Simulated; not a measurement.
Numerical settings for neutral dubnium, [Rn] 5f14 6d3 7s2. Calculated with a radial shooting solver on a logarithmic mesh with Libxc functionals: Dirac Kohn-Sham, PBE, spin-unpolarised, spherical densities, point nucleus; open shells are shared between the two j in proportion to 2j + 1. The defaults (mesh step 0.008 in ln r, mesh end at 40 bohr or more with all orbitals vanishing there, Anderson mixing 0.5 over 9 steps, residual threshold near 1e-9 with the energy settled to 1e-9 hartree or 1e-11 of itself, here a cap of 63 iterations) give E = -39792.993 hartree and 6d5/2 at -2.520 eV in 15 iterations. Run on one thread of a shared host, so times are rough (Arm Neoverse V1): 0.26 s of CPU time, 0.26 s wall, 15 iterations on 2728 mesh points. Changes against that run (0 stands for a change within the tolerance of the run):

setting                    iterations  converged  E (mhartree)  e(6d5/2) (meV)  CPU (s)
mesh step in ln r 0.08              2         no      diverged               -     0.06
mesh step in ln r 0.12              4         no      diverged               -     0.02
mesh step in ln r 0.003            15        yes             0               0     0.67
mesh end (bohr) 8                  15        yes          +6.5            +323     0.24
mesh end (bohr) 400                15        yes             0               0     0.26
residual threshold 0.1             11        yes             0         +0.0787     0.22
residual threshold 1e-13           23        yes             0               0     0.33
mixing 1.5                         15        yes             0               0     0.27
linear mixing, mixing 0.2          63         no             0               0     0.77
linear mixing, mixing 0.8          63         no     +6.24e+04       -2.61e+05      2.4
mixing history 2                   25        yes             0               0     0.36
iteration cap 3                     3         no          +104            -101     0.08

Settings that end as converged yet miss the energy by more than 1 mhartree: mesh end (bohr) 8 (+0.0065 hartree). A mesh that ends early acts as a hard wall.
